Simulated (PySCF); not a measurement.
# Ionisation energy of Np⁸³⁺ by level of theory

Np⁸³⁺ [Ne] → Np⁸⁴⁺ [He] 2s2 2p5 [2p1/2^2 2p3/2^3, M_J = 3/2], as a difference of total energies. All numbers are calculated (PySCF 2.14, the two-component X2C-1e Hamiltonian, in an even-tempered Gaussian basis (16 s from 80 bohr⁻², ratio 2.4; 14 p from 100 bohr⁻², ratio 2.4; 5 d from 360 bohr⁻², ratio 2.6; 4 f from 530 bohr⁻², ratio 2.6)). Correlated levels: nothing frozen; the 26 highest virtual spinors dropped. "Screened" scales the spin-orbit matrix elements by Boettger's factors to mimic the two-electron term; Breit and QED terms are absent.

```json
{"method": "GHF (spin-free)", "ionisation energy (eV)": "26978.6"}
{"method": "GMP2 (spin-free)", "ionisation energy (eV)": "26980.4"}
{"method": "GHF (screened spin-orbit)", "ionisation energy (eV)": "25900.9"}
{"method": "GMP2 (screened spin-orbit)", "ionisation energy (eV)": "25902.7"}
```

For this ion Breit and QED terms and the two-electron picture change, all absent here, outweigh the correlation shift from GHF to GMP2.

The spin-free rows lack the spin-orbit shift.

For comparison: 25870 ± 190 eV (theoretical estimate listed by NIST; NIST Atomic Spectra Database, ionization energies).
